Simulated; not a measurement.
input.yaml

```yaml
crystal:
  periodic: [false, false, false]
  atoms:
    - { symbol: C, position_ang: [0.5791, 0.0291, -2.7935] }
    - { symbol: O, position_ang: [-0.0643, 0.2288, -1.8951] }
    - { symbol: Sb, position_ang: [-0.6566, -0.404, 0.7759] }
    - { symbol: H, position_ang: [1.0109, -0.6335, 0.6239] }
    - { symbol: H, position_ang: [-0.491, -0.4785, 2.457] }
    - { symbol: H, position_ang: [-0.3781, 1.2581, 0.8318] }
basis:
  gaussian: { orbitals: def2-SVP }
hamiltonian:
  xc: hf
relax:
  f_tol: 0.02
  max_steps: 40
scf:
  lower_state_search: "off"
```

Command:

```bash
$ dft run input.yaml --threads 1 --pin off --max-ram 2048MiB --backend cpu --events-out ev --progress --plain --runs-dir out
```

Hardware: 1 thread of Intel(R) Xeon(R) Platinum 8488C (Sapphire Rapids), with other jobs on the host.

Question: Roughly how long does this run take, and how much memory?

Answer: 24 s, with a peak of 0.14 GiB, for 19 ionic steps.
